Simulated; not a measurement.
Calculated with an electronic-structure code (gas phase, PBE0-D4/def2-TZVP geometries, no zero-point term in ΔE). CCSD(T)/CBS adds triple-zeta CCSD(T) − MP2 to the extrapolated MP2 energy (def2 sets, frozen cores). This one scheme is used for every species. Functionals use def2-TZVPP. B3LYP here is the variant with VWN-RPA as its local correlation; programs differ in this. Each species was taken in one conformer, which may not be the lowest.

Reaction (redistribution): `C[S][Al]([OH])[SiH3]` + trichlorosilane → `[OH][Al]([SiH3])[Cl]` + `CS[SiH](Cl)Cl`

| level | ΔE (kJ/mol) |
| --- | --- |
| B3LYP-D4 | -32.7 |
| CCSD/CBS(def2) | -31.7 |

(1) What does CCSD(T)/CBS give? (Estimate.)

Largest T1 diagnostic among the species: 0.013.

Answers

(1) The calculation gave: -31.0 kJ/mol. The listed levels differ from it by -1.7, -0.7 kJ/mol.

CCSD(T)/CBS has its own doubt, a few kJ/mol and more with outer-core shells, so smaller differences from it don't rank the levels.

Wall-clock times of runs on species here: PBE0-D4/def2-TZVP vibrational analysis (3 runs), 30 s to 8.4 min each. They ran on 2 to 4 threads of Arm Neoverse V2 (where recorded). Some shared hosts; development build.
